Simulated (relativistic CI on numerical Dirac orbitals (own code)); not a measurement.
## Ds⁵⁸⁺: computed level list

Calculated at this level of theory: Dirac-Coulomb-Breit CI, orbitals from a KLI potential per configuration, model QED, unscaled Slater integrals (own radial code, finite nucleus).

Configurations in the expansion (outside the closed core [Ar] 3d10 4p6 4d10): 4s2.4f6, 4s2.4f5.5s, 4s2.4f4.5s2, 4s.4f7, 4f8, 4s2.4f5.6s, 4f6.5s2. Levels of other configurations are missing.

The lowest level is 4s2.4f6 3P_0, with 47 % of that term; Hund's rules for 4s2.4f6 give 7F with J = 0, of which the calculation keeps J, while another term leads.

```tsv
No.	Configuration	Term	J	E (eV)	%	Landé g	Lifetime (s)
1	4s2.4f6	3P	0	0.0000	47		
2	4s2.4f6	5D	1	32.8304	55	1.491	1.51e-06
3	4s2.4f6	3H	6	42.7063	21	1.029	
4	4s2.4f6	5D	2	43.4868	21	1.200	7.14e-05
5	4s2.4f6	3F	3	47.3542	18	1.112	1.67e-03
6	4s2.4f6	3G	4	50.3353	16	1.081	4.14e-03
7	4s2.4f6	3H	5	50.7559	18	1.064	4.84e-04
8	4s2.4f6	7F	0	69.3604	53		6.08e-07
9	4s2.4f6	5D	2	70.5098	32	1.309	8.45e-07
10	4s2.4f6	5G	6	74.5748	28	1.076	1.58e-06
11	4s2.4f6	7F	3	75.7740	36	1.196	1.66e-06
12	4s2.4f6	3K	7	78.2162	30	1.038	2.27e-06
13	4s2.4f6	7F	1	78.7007	25	1.075	1.36e-06
14	4s2.4f6	7F	4	78.8789	29	1.140	2.02e-06
15	4s2.4f6	3I	5	79.5834	21	1.103	2.15e-06
16	4s2.4f6	3M	10	80.5716	32	1.029	
17	4s2.4f6	3I	5	81.4875	20	1.015	1.80e-06
18	4s2.4f6	1L	8	82.3307	26	1.023	2.40e-03
19	4s2.4f6	3F	2	82.5014	24	1.065	2.81e-06
20	4s2.4f6	3F	3	84.2881	22	1.024	4.99e-06
21	4s2.4f6	5H	4	84.5812	18	1.000	6.98e-06
22	4s2.4f6	5G	2	85.3065	25	1.070	1.26e-06
23	4s2.4f6	3M	9	85.3561	29	1.033	1.66e-03
24	4s2.4f6	3H	6	86.1637	22	1.040	2.35e-05
25	4s2.4f6	3G	4	86.6426	25	1.044	6.66e-06
26	4s2.4f6	3H	5	87.4954	27	1.067	3.40e-06
27	4s2.4f6	5G	3	87.9013	20	0.990	1.43e-06
28	4s2.4f6	3I	6	88.0025	31	1.047	5.67e-06
29	4s2.4f6	3K	7	88.7277	28	1.015	6.49e-05
30	4s2.4f6	3L	8	89.1347	30	1.022	3.79e-04
```

Energies count from the lowest computed level; lifetimes are radiative, by E1, M1, E2, M2 decay to levels of this space only; some are left blank where a channel outside the calculation adds to the decay or the decay crosses a small, uncertain gap.

The mean weight of the leading LS term, summed over parents, in these 30 levels is 28 %, and that of the leading jj configuration (from the same eigenvectors) 95 %, so jj coupling describes them better and the LS labels are nominal.

At this charge energies of transitions that change n are usually good to better than 1 %, and those within a shell (Δn = 0) to a few per cent.

LS names give the leading component of a level, which can be under half, so a name can repeat, a term be missing and a line seem to break the LS rules.

Cost: the calculation behind this took 2 s of wall time on one thread (processor not recorded).
